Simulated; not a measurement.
A set of 12 reactions (redistribution), with CCSD(T)/CBS values in kJ/mol:

```json
{"reaction": "`BCl` + `F[SiH2]O[SiH2][SiH3]` → `BO[SiH2]F` + `[SiH3][SiH2]Cl`", "ΔE": "-32.2"}
{"reaction": "`C[O][GaH][SH]` + `[NH2][GaH][Br]` → `C[O][Ga]([SH])[Br]` + `[NH2][GaH2]`", "ΔE": "9.5"}
{"reaction": "`F[SiH2][TeH]` + `SS[SiH]1CO1` → `F[SiH2]SS` + `[TeH][SiH]1CO1`", "ΔE": "-2.8"}
{"reaction": "`[CH3][Al]([OH])[O][SiH3]` + `C[SiH](O)O` → `O[SiH](O)[SiH3]` + `C[O][Al]([CH3])[OH]`", "ΔE": "235.4"}
{"reaction": "`CO[Si]F` + `[OH][SnH2][F]` → `CO[Si]O` + `[F][SnH2][F]`", "ΔE": "10.0"}
{"reaction": "`BC(B)[SiH3]` + `C[N](C)[GeH3]` → `BN(C)C` + `B[CH]([SiH3])[GeH3]`", "ΔE": "-134.7"}
{"reaction": "`[SiH3][SiH2][SnH3]` + `[CH3][AlH][SiH2]Cl` → `[CH3][AlH][SiH2][SnH3]` + `[SiH3][SiH2]Cl`", "ΔE": "-2.6"}
{"reaction": "`CO[Si]F` + `[NH2][Ge]([NH2])([NH2])[NH2]` → `CO[Si]N` + `[NH2][Ge]([NH2])([NH2])[F]`", "ΔE": "15.6"}
{"reaction": "`[NH2][Hf]([NH2])([NH2])[F]` + `C[N](C)[In]([CH3])[O][SiH3]` → `C[N](C)[Hf]([NH2])([NH2])[F]` + `[CH3][In]([NH2])[O][SiH3]`", "ΔE": "-5.2"}
{"reaction": "`C[SiH](N)O[SiH3]` + `[CH3][Ta](=[O])([OH])[OH]` → `C[SiH](C)O[SiH3]` + `[NH2][Ta](=[O])([OH])[OH]`", "ΔE": "-20.8"}
{"reaction": "`[CH3][Al]([CH3])[SeH]` + `[SiH3][AlH][Cl]` → `[CH3][Al]([CH3])[AlH][Cl]` + `[SiH3][SeH]`", "ΔE": "77.3"}
{"reaction": "`C[BH][Al]([OH])[F]` + `C[N](C)[InH2]` → `C[BH][AlH][F]` + `C[N](C)[InH][OH]`", "ΔE": "113.9"}
```

Program: an electronic-structure code. Geometries: PBE0-D4/def2-TZVP. ΔE: electronic, gas phase. CCSD(T)/CBS is the MP2 limit (def2-TZVPP, def2-QZVPP) plus CCSD(T) − MP2 in def2-TZVPP, frozen cores. This one scheme is used for every species. DFT in def2-TZVPP. B3LYP here is the variant with VWN-RPA as its local correlation; programs differ in this. Elements past krypton have def2 core potentials. For Br, Ga, Ge, Hf, In, Se, Sn, Ta, Te outer-core shells are correlated without core-valence functions, which leaves a few kJ/mol of doubt a bond. Scalar relativity is left out up to krypton. Each species was taken in one conformer, which may not be the lowest.

Q: Give the mean, mean absolute and largest difference (level minus CCSD(T)/CBS, kJ/mol) for: r2SCAN-D4, PBE0-D4, B3LYP-D4, ωB97X-V, ωB97M-V, PBE, MP2/def2-TZVPP, SCS-MP2/def2-TZVPP, CCSD/def2-TZVPP, CCSD(T)/def2-TZVPP, HF/def2-QZVPP, SCS-MP2/def2-QZVPP, HF/CBS(def2), CCSD/CBS(def2). (An estimate is asked.)

A: Computed: 
```
             level  mean  mean absolute  largest
         r2SCAN-D4  -0.5            4.2     -9.9
           PBE0-D4  -2.2            4.3    -20.7
          B3LYP-D4  -0.3            2.9    -10.9
           ωB97X-V  -1.0            3.0    -11.3
           ωB97M-V   1.0            2.2      8.4
               PBE  -4.5            5.5    -33.2
    MP2/def2-TZVPP   1.2            2.8     11.5
SCS-MP2/def2-TZVPP   0.5            2.1      7.7
   CCSD/def2-TZVPP   0.7            1.6      8.8
CCSD(T)/def2-TZVPP   0.2            1.9      7.5
     HF/def2-QZVPP   1.6            4.5     14.5
SCS-MP2/def2-QZVPP   0.4            1.6     10.0
      HF/CBS(def2)   1.6            4.5     14.7
    CCSD/CBS(def2)   0.6            0.7      3.0
```

The largest T1 diagnostic in the set is 0.020, for `[CH3][Ta](=[O])([OH])[OH]` (customary mark 0.02).

CCSD(T)/CBS is a level of theory with its own doubt, and the functionals carry their triple-zeta basis error, so these figures describe this set and don't rank the functionals.

Wall-clock times of runs on species here (4 to 19 atoms): PBE0-D4/def2-TZVPP single point (46 runs), 0.45 to 11 s each on 2 to 4 threads, plus one NVIDIA H100 GPU for 7 of the runs; r2SCAN-D4/def2-TZVPP single point (46 runs), 0.7 to 12 s each on 2 to 4 threads, plus one NVIDIA H100 GPU for 7 of the runs; B97M-V/def2-TZVPP single point (39 runs), 1 to 20 s each on 2 to 4 threads, plus one NVIDIA H100 GPU for 5 of the runs; MP2/def2-QZVPP single point (43 runs), 3.2 to 59 s each on 2 to 4 threads, plus one NVIDIA H100 GPU for 8 of the runs; CCSD(T)/def2-QZVPP single point (3 runs), 6.5 to 34 s each on 2 to 4 threads, plus one NVIDIA H100 GPU for one of the runs; PBE0-D4/def2-TZVP vibrational analysis (37 runs), 3.1 s to 5.8 min each on 2 to 4 threads, plus one NVIDIA H100 GPU for 5 of the runs. They ran on various AMD EPYC, Arm Neoverse and Intel Xeon processors (where recorded). Some hosts and some GPUs were shared with other jobs. The program was a development build.
